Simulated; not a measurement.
Dispersion coefficients C6 (hartree bohr^6) between ground-configuration atoms and ions, from the Casimir-Polder integral (3/pi) of alpha_A(iw) alpha_B(iw). All-electron calculation, scalar-relativistic Kohn-Sham, LB94 model potential, spin-polarised, spherical densities, finite nucleus; open shells are filled with parallel spins first (spin-orbit coupling, left out, can overturn this in heavy ions); Fermi nuclear charge, rms radius of each element as measured or else 0.836 A^(1/3) + 0.57 fm. Program: a radial shooting solver on a logarithmic mesh with Libxc functionals. Response by self-consistent Sternheimer equations with the Hartree and adiabatic LDA kernel, the relativistic mass of each level held fixed and spin-orbit coupling left out. For heavy and open-shell atoms this level of theory can miss by tens of per cent.

\begin{tabular}{lrrrrrrrr}
C6 & Ir & Tl & Pm+ & Th & S & B & Ca3+ & Bk+ \\ \hline
Ir & 386.2 &  &  &  &  &  &  &  \\
Tl & 424.2 & 471.6 &  &  &  &  &  &  \\
Pm+ & 443.1 & 502.4 & 551.8 &  &  &  &  &  \\
Th & 848.8 & 961.1 & 1054 & 2023 &  &  &  &  \\
S & 228.4 & 248.7 & 256.3 & 492.6 & 136.4 &  &  &  \\
B & 192.7 & 214.0 & 227.9 & 439.6 & 113.7 & 98.70 &  &  \\
Ca3+ & 45.43 & 47.97 & 46.64 & 86.80 & 27.14 & 20.62 & 7.000 &  \\
Bk+ & 370.1 & 410.3 & 434.9 & 829.9 & 216.8 & 185.1 & 43.09 & 358.1 \\
\end{tabular}

Static polarisabilities (bohr^3): Ir ([Xe] 4f14 5d7 6s2) 37.62, Tl ([Hg] 6p1) 49.23, Pm+ ([Xe] 4f5 6s1) 64.94, Th ([Rn] 6d2 7s2) 119.6, S ([Ne] 3s2 3p4) 19.94, B ([He] 2s2 2p1) 21.11, Ca3+ ([Ne] 3s2 3p5) 2.580, Bk+ ([Rn] 5f9 7s1) 41.02. The combination rule 2 Ca Cb / ((alpha_b/alpha_a) Ca + (alpha_a/alpha_b) Cb) gives 38.99 for Ca3+-Pm+, against 46.64 from the integral.

Timing: 8 timed runs behind this took 0.3 to 6.5 s of wall time each (median 2.1 s), on one thread (processor not recorded).
